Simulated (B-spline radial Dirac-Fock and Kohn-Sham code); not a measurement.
# Th⁺: photoemission with 60 eV photons

System: thorium as Th⁺, [Rn] 6d1 7s2.

The run's input, task.json:

```json
{"items": [{
  "Z": 90,
  "q": 1,
  "cfg": [[1, 0, 2], [2, 0, 2], [2, 1, 6], [3, 0, 2], [3, 1, 6], [3, 2, 10], [4, 0, 2], [4, 1, 6], [4, 2, 10], [4, 3, 14], [5, 0, 2], [5, 1, 6], [5, 2, 10], [6, 0, 2], [6, 1, 6], [6, 2, 1], [7, 0, 2]],
  "A": 232,
  "rrms": 5.7848,
  "do": ["binding", "quiet", "photo", "scan"],
  "hv": [49.3, 60, 63.3, 104.0, 200, 348.0, 887.0, 1000, 1690.0, 2000, 7810.0, 9251.7, 12000, 15000, 80000, 91000.0]
}]}
```

Command: `python xray_run.py task.json out`

These are calculated numbers from a radial finite-basis atomic code; the model is Dirac-Hartree-Slater photoionisation with all multipoles and Dirac-Fock thresholds. The asymmetry parameter β is from the dipole term alone. Kinetic energies are from the vacuum level. Open shells are spread statistically over j, without multiplet splitting.

The last column is dσ/dΩ = σ/(4π) · [1 − (β/2) P₂(cos θ)] at θ = 90° from the beam of unpolarised light.

| subshell | electrons | binding (eV) | kinetic (eV) | σ (kb) | β | dσ/dΩ (kb/sr) |
| --- | --- | --- | --- | --- | --- | --- |
| P2 (6p1/2) | 2 | 41.37 | 18.63 | ? | ? | ? |
| P3 (6p3/2) | 4 | 33.07 | 26.93 | 941 | 1.38 | 101 |
| P4 (6d3/2) | 0.4 | 12.49 | 47.51 | 102 | 1.41 | 11.0 |
| P5 (6d5/2) | 0.6 | 12.08 | 47.92 | 128 | 1.68 | 14.5 |
| Q1 (7s) | 2 | 11.32 | 48.68 | 33.3 | 0.22 | 2.80 |

Task: What are σ and β for P2 (6p1/2)?

Result: σ = 1240 kb, the largest of all subshells and 51 % of the total, and β = 1.88, which gives dσ/dΩ = 145 kb/sr.

At such low photon energies correlation between channels can change these cross sections by tens of per cent.
